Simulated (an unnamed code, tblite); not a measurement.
Removing and adding an electron: KC₄ (the lowest doublet isomer of a short search). The state is a doublet with charge 0. Geometry: r2SCAN-D4/def2-SVP. The unnamed code, gas phase; energy differences of separate SCF runs; the oxidised species is a triplet (the singlet lies 0.80 eV higher at PBE0-D4/def2-TZVP); the reduced species is a singlet (the triplet lies 1.34 eV higher at PBE0-D4/def2-TZVPD).

Cartesian coordinates in Å:
```
K -1.599 1.106 0.661
C 0.761 0.169 -0.554
C 0.353 -0.867 0.193
C 0.824 1.273 -1.215
C -0.338 -1.680 0.915
```

The xTB rows come from tblite. At PBE0-D4/def2-TZVP a singlet of charge 1 lies 0.06 eV below the triplet, each at its own geometry. That singlet is doubtful there (restricted singlet whose occupied levels cross empty ones at other levels, untested at these). The structure comes from a short search, and lower isomers may exist.

| level | −HOMO (eV) | vertical IE (eV) | −LUMO (eV) | vertical EA (eV) | HOMO–LUMO gap (eV) | IE − EA (eV) | remarks |
| --- | --- | --- | --- | --- | --- | --- | --- |
| GFN1-xTB | – | 13.39 | – | 7.59 | – | 5.80 | – |
| GFN2-xTB | – | 13.20 | – | 5.12 | – | 8.08 | – |
| PBE-D4/def2-TZVP | 5.29 | 8.38 | 4.91 | – | 0.38 | – | – |
| PBE-D4/def2-TZVPD | 5.31 | – | 4.93 | 2.12 | 0.38 | – | HOMO above zero (-1 singlet) |
| r2SCAN-D4/def2-TZVP | 5.48 | 8.36 | 4.60 | – | 0.88 | – | – |
| r2SCAN-D4/def2-TZVPD | 5.49 | – | 4.60 | 2.01 | 0.89 | – | HOMO above zero (-1 singlet) |
| PBE0-D4/def2-TZVP | 6.30 | 8.40 | 3.87 | – | 2.43 | – | – |
| PBE0-D4/def2-TZVPD | 6.32 | – | 3.89 | 2.03 | 2.43 | – | – |

   A HOMO above zero means that the electron is unbound at that level or that self-interaction error raises the level; the energy of removing that electron tells which. HOMO and LUMO are the levels of the spin that leaves or enters (xTB has no such levels and no spin-polarisation term). Other spin states of the ions may lie lower, which would lower the ionisation energy or raise the affinity. Raw xTB energy differences between charge states are shifted by several eV; the methods need an empirical correction for them.

Run times (inputs of 5 atoms), on Arm Neoverse V2: PBE-D4/def2-TZVPD single point in the unnamed code (2 runs), 3 to 10 s each on 2 threads; PBE0-D4/def2-TZVPD single point in the unnamed code (2 runs), 3.7 to 19 s each on 2 threads; r2SCAN-D4/def2-TZVPD single point in the unnamed code (2 runs), 5.5 to 33 s each on 2 threads. The hosts were shared, so the times are rough. The unnamed code was a development build.
